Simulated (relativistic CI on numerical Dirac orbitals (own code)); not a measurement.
Calculated at this level of theory: Dirac-Coulomb-Breit CI, separate exchange-only KLI orbitals for each configuration, model QED (radiative potential, 1s self-energy scaled to tabulated hydrogen-like ionisation energies), unscaled Slater integrals (own radial code, finite nucleus).

Configurations in the expansion (outside the closed core 1s2): 2s2 2p5, 2s 2p6, 2s2 2p4 3s, 2s2 2p4 3p, 2s2 2p4 3d, 2p6 3s, 2p6 3p, 2s 2p5 3s, 2p6 3d, 2s 2p5 3p, 2s2 2p4 4s, 2s2 2p4 4p, 2s 2p5 3d, 2s2 2p4 4d, 2s2 2p3 3s2, 2s2 2p4 4f, 2s2 2p3 3s 3p, 2s2 2p4 5s, 2s2 2p3 3s 3d, 2s2 2p4 5p, 2s2 2p3 3p2, 2s2 2p4 5d, 2s2 2p4 5f, 2s2 2p4 5g, 2s2 2p3 3p 3d, 2s2 2p3 3d2, 2s 2p4 3s2, 2s 2p5 4s, 2s 2p5 4p, 2s 2p4 3s 3p, 2s 2p5 4d, 2s 2p5 4f, 2s 2p4 3s 3d, 2s 2p4 3p2, 2s 2p4 3p 3d, 2s 2p5 5s. Levels of other configurations are missing.

At this charge energies of transitions that change n are usually good to better than 1 %, and those within a shell (Δn = 0) to a few per cent.

Outline of the computed level scheme of Hs C. Lowest level of each configuration: 2s2 2p5 2P°_3/2 at 0.0 eV; 2s 2p6 2S_1/2 at 9877.3 eV; 2s2 2p4 3s 4P_5/2 at 17407.9 eV; 2s2 2p4 3p 2D°_5/2 at 17659.4 eV; 2s2 2p4 3d 2F_7/2 at 20473.1 eV; 2s2 2p4 4s 4P_5/2 at 26252.6 eV; 2s2 2p4 4p 2D°_5/2 at 26353.0 eV; 2s 2p5 3s 4P°_5/2 at 27201.8 eV.

Some strong electric-dipole decays among the lowest 45 levels: 2s2 2p4 3d 2P_3/2 → 2s2 2p5 2P°_3/2 (9.6e+15 s⁻¹); 2s2 2p4 3d 2D_5/2 → 2s2 2p5 2P°_3/2 (8.7e+15 s⁻¹); 2s2 2p4 3d 2D_5/2 → 2s2 2p5 2P°_3/2 (4.3e+15 s⁻¹); 2s2 2p4 3d 2P_1/2 → 2s2 2p5 2P°_3/2 (3.5e+15 s⁻¹); 2s2 2p4 3d 4P_1/2 → 2s2 2p5 2P°_3/2 (2.1e+15 s⁻¹); 2s2 2p4 3s 2P_3/2 → 2s2 2p5 2P°_3/2 (1.8e+15 s⁻¹); 2s 2p6 2S_1/2 → 2s2 2p5 2P°_3/2 (1.2e+15 s⁻¹); 2s2 2p4 3s 2P_1/2 → 2s2 2p5 2P°_1/2 (1.2e+15 s⁻¹).

LS names give the leading component of a level, which can be under half, so a name can repeat, a term be missing and a line seem to break the LS rules.

Run time: the run behind this took 2.1 s on one thread (processor not recorded).
